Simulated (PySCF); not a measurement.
B(OH)2(OMe) (CH5BO3), SMILES COB(O)O. Atoms are numbered in the order given.

```xyz
10

B      0.0414     0.5113     0.0000
O      0.8030     1.6505     0.0000
H      0.3050     2.4736     0.0000
O     -1.3345     0.4870     0.0000
H     -1.7635     1.3484     0.0000
O      0.7158    -0.6670     0.0000
C      0.0342    -1.9008     0.0000
H     -0.6065    -2.0156     0.8915
H      0.7840    -2.7061     0.0000
H     -0.6065    -2.0156    -0.8915
```
Charge 0, spin multiplicity 1.

The structure is a stationary point at B3LYP-D3(BJ)/def2-SVP. The values are those of a single conformer.

Method: PBE/def2-TZVP run with PySCF.

ESP charges are fitted to the potential on shells at 1.4 to 2.0 van der Waals radii. Atomic charges (e):

```tsv
atom	meta-Löwdin	IAO	Löwdin	Mulliken	ESP fit
B1	0.52	0.58	-1.15	0.27	0.69
O2	-0.51	-0.55	0.19	-0.38	-0.69
H3	0.34	0.36	(withheld)	0.29	0.41
O4	-0.53	-0.57	0.18	-0.40	-0.66
H5	0.34	0.36	(withheld)	0.30	0.39
O6	-0.37	-0.40	(withheld)	-0.24	-0.25
C7	-0.13	-0.21	(withheld)	-0.19	-0.28
H8	0.11	0.14	0.11	0.12	0.13
H9	0.12	0.15	0.11	0.13	0.13
H10	0.11	0.14	0.11	0.12	0.13
```

Fill in the missing entries. (Estimate from the structure and the level; the computed values follow.)


- H3, Löwdin: 0.20
- H5, Löwdin: 0.20
- O6, Löwdin: 0.36
- C7, Löwdin: -0.32

Computed Mayer and Wiberg (Löwdin basis) orders of the bonds:
| bond | Mayer | Wiberg |
|---|---|---|
| B1–O2 | 1.34 | 1.97 |
| O2–H3 | 0.89 | 0.96 |
| B1–O4 | 1.30 | 1.94 |
| O4–H5 | 0.89 | 0.96 |
| B1–O6 | 1.31 | 1.84 |
| O6–C7 | 0.95 | 1.42 |
| C7–H8 | 0.96 | 0.93 |
| C7–H9 | 0.97 | 0.94 |
| C7–H10 | 0.96 | 0.93 |
